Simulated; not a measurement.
Species: V+. Configuration: [Ar] 3d4. All-electron calculation, non-relativistic Kohn-Sham, exchange-only B88, spin-unpolarised, spherical densities, point nucleus. Program: a radial shooting solver on a logarithmic mesh with Libxc functionals.

Radial electron density D(r) = 4 pi r^2 rho(r):

```
   r/bohr * D(r) (the largest magnitude, 29.5, reaches the edge; | marks zero)
 0.003613 | *
 0.004668 |  *
 0.005981 |    *
 0.007726 |       *
 0.009981 |           *
  0.01279 |                *
  0.01652 |                        *
  0.02134 |                                *
  0.02735 |                                        *
  0.03533 |                                               *
  0.04527 |                                                  *
  0.05848 |                                                *
  0.07554 |                                          *
   0.0968 |                                      *
    0.125 |                                        *
   0.1615 |                                                *
    0.207 |                                                      *
   0.2674 |                                                 *
   0.3426 |                                  *
   0.4426 |                   *
   0.5717 |                *
   0.7326 |                    *
   0.9464 |                    *
    1.213 |              *
    1.567 |      *
    2.024 |  *
    2.593 |*
     3.35 |*
    4.327 *
    5.545 *
```

D(r) has 3 maxima, at r = 0.0467, 0.215, 0.833 bohr, and minima at 0.104, 0.536 bohr, inside which lie 2.13, 10.53 electrons.

The run behind this took 0.12 s on one thread (processor not recorded).
